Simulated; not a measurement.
Species: Tm4+. Configuration: [Xe] 4f10.75 6s0.25 (fractional occupations, a model configuration). All-electron calculation, Dirac Kohn-Sham, LDA (Slater exchange, Perdew-Wang correlation), spin-unpolarised, spherical densities, finite nucleus; open shells are shared between the two j in proportion to 2j + 1; Fermi nuclear charge, rms radius 5.2256 fm. Program: a radial shooting solver on a logarithmic mesh with Libxc functionals.

Normalised radial functions P(r) = r R(r) (large component), r in bohr:

| r | 5p3/2 |
|---|---|
| 0.001136 | 0.0011 |
| 0.001527 | 0.0019 |
| 0.002053 | 0.0032 |
| 0.00276 | 0.0056 |
| 0.00371 | 0.0096 |
| 0.004988 | 0.0163 |
| 0.006707 | 0.0272 |
| 0.009017 | 0.0444 |
| 0.01212 | 0.0704 |
| 0.0163 | 0.1073 |
| 0.02191 | 0.1545 |
| 0.02946 | 0.2050 |
| 0.03993 | 0.2406 |
| 0.05368 | 0.2257 |
| 0.07218 | 0.1249 |
| 0.09704 | -0.0677 |
| 0.1305 | -0.2770 |
| 0.1754 | -0.3379 |
| 0.2358 | -0.1118 |
| 0.3171 | 0.3007 |
| 0.4263 | 0.5172 |
| 0.5731 | 0.2273 |
| 0.7706 | -0.4118 |
| 1.036 | -0.9132 |
| 1.404 | -0.9464 |
| 1.888 | -0.6126 |
| 2.538 | -0.2492 |
| 3.412 | -0.0581 |
| 4.588 | -0.0066 |
| 6.168 | -0.0003 |
| 8.293 | 0.0000 |

5p3/2: eigenvalue -72.466 eV, 3 radial nodes at r = 0.0885, 0.257, 0.642 bohr, <r> = 1.38 bohr, 90 % of the charge inside 2.00 bohr.

The run behind this needed 0.17 s on one thread (processor not recorded).
